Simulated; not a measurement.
Values are calculated unless marked as measured or tabulated.
Species: Rn2+. Configuration: [Xe] 4f14 5d10 6p4 5f2 (not the ground configuration). Level of theory: scalar-relativistic Kohn-Sham, BLYP, spin-polarised, spherical densities, point nucleus; open shells are filled with parallel spins first (spin-orbit coupling, left out, can overturn this in heavy ions) (a radial shooting solver on a logarithmic mesh with Libxc functionals).

Normalised radial functions P(r) = r R(r), r in bohr:

r,6s up,6s down,6p up
0.001726,0.0681,0.0689,0.0035
0.002358,0.0810,0.0820,0.0057
0.003195,0.0932,0.0944,0.0093
0.004365,0.1034,0.1046,0.0152
0.005964,0.1074,0.1087,0.0245
0.008082,0.1004,0.1016,0.0380
0.01104,0.0757,0.0766,0.0579
0.01496,0.0295,0.0299,0.0832
0.02044,-0.0396,-0.0400,0.1118
0.02793,-0.1156,-0.1170,0.1332
0.03785,-0.1617,-0.1637,0.1290
0.05171,-0.1311,-0.1327,0.0760
0.07008,-0.0006,-0.0006,-0.0299
0.09574,0.1742,0.1763,-0.1514
0.1308,0.2202,0.2228,-0.1804
0.1773,0.0176,0.0177,-0.0354
0.2422,-0.2774,-0.2809,0.2012
0.3282,-0.2566,-0.2594,0.2489
0.4484,0.1748,0.1775,-0.0364
0.6126,0.4859,0.4913,-0.3744
0.8302,0.1763,0.1752,-0.3199
1.134,-0.5159,-0.5254,0.1738
1.537,-0.8939,-0.8978,0.6672
2.1,-0.7295,-0.7220,0.7893
2.869,-0.3337,-0.3312,0.5281
3.888,-0.0858,-0.0879,0.2135
5.312,-0.0101,-0.0110,0.0457
7.199,-0.0005,-0.0006,0.0047
9.835,0.0000,0.0000,0.0002

6s up (empty): eigenvalue -44.903 eV, 5 radial nodes at r = 0.0173, 0.0702, 0.180, 0.402, 0.902 bohr, <r> = 1.78 bohr, 90 % of the charge inside 2.53 bohr. 6s down (empty): eigenvalue -42.939 eV, 5 radial nodes at r = 0.0173, 0.0702, 0.180, 0.402, 0.901 bohr, <r> = 1.77 bohr, 90 % of the charge inside 2.53 bohr. 6p up: eigenvalue -28.640 eV, 4 radial nodes at r = 0.0650, 0.186, 0.435, 1.03 bohr, <r> = 2.17 bohr, 90 % of the charge inside 3.12 bohr.

Run time: the run behind this needed 0.36 s on one thread of Arm Neoverse V2. The host was shared with other jobs, which can slow a run.
